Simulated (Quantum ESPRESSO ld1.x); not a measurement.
Cf II, 97 electrons, occupied as [Rn] 5f9 6d2 (not the ground configuration). Method: Dirac Kohn-Sham, revPBE, spin-unpolarised, spherical densities, point nucleus; open shells fill j = l - 1/2 first; computed with ld1.x of Quantum ESPRESSO 7.5.

Normalised radial functions P(r) = r R(r) (large component), r in bohr:

```
   r/bohr * 6p3/2, o 5f5/2, + 5f7/2 (the largest magnitude, 1.01, reaches the edge; | marks zero, & curves that meet)
 0.000821                             &
0.0009635                             &
 0.001131                             &
 0.001316                             &
 0.001545                             &
 0.001813                             &
  0.00211                             &
 0.002476                             &
 0.002906                             &
  0.00341                             &
  0.00397                             &
 0.004659                             &*
 0.005467                             &*
 0.006365                             &*
 0.007469                             &*
 0.008765                             & *
  0.01029                             & *
  0.01197                             & *
  0.01405                             &  *
  0.01649                             &  *
   0.0192                             &   *
  0.02253                             &   *
  0.02644                             &   *
  0.03102                             &   *
  0.03612                             &   *
  0.04238                             |& *
  0.04974                             |&*
   0.0579                             * &
  0.06795                           * | +o
  0.07974                         *   |   &
  0.09358                       *     |    &
   0.1089                       *     |      &
   0.1278                        *    |        +o
     0.15                           * |          +o
   0.1747                             | *          &
    0.205                             |     *       &
   0.2405                             |       *    &
   0.2822                             |       *  &
   0.3286                             |   * &
   0.3856                           * &
   0.4525                    *o+      |
   0.5268              o+ *           |
   0.6182        o+       *           |
   0.7254   o+                  *     |
   0.8513  o+                         |  *
   0.9911   &                         |           *
    1.163      &                      |                  *
    1.365         &                   |                      *
    1.589             &               |                       *
    1.865                 &           |                    *
    2.188                    +o       |               *
    2.568                       &     |          *
    2.989                         &   |      *
    3.508                           & |   *
    4.117                            &| *
    4.792                            &|*
    5.624                             &
      6.6                             &
    7.745                             &
    9.016                             &
    10.58                             &
```

6p3/2: eigenvalue -28.964 eV, 4 radial nodes at r = 0.0576, 0.161, 0.365, 0.815 bohr, <r> = 1.71 bohr, 90 % of the charge inside 2.49 bohr. 5f5/2: eigenvalue -13.770 eV, 1 radial node at r = 0.382 bohr, <r> = 1.14 bohr, 90 % of the charge inside 1.82 bohr. 5f7/2: eigenvalue -12.072 eV, 1 radial node at r = 0.388 bohr, <r> = 1.18 bohr, 90 % of the charge inside 1.90 bohr.

The calculation behind this took 1.9 s on one thread (processor not recorded).
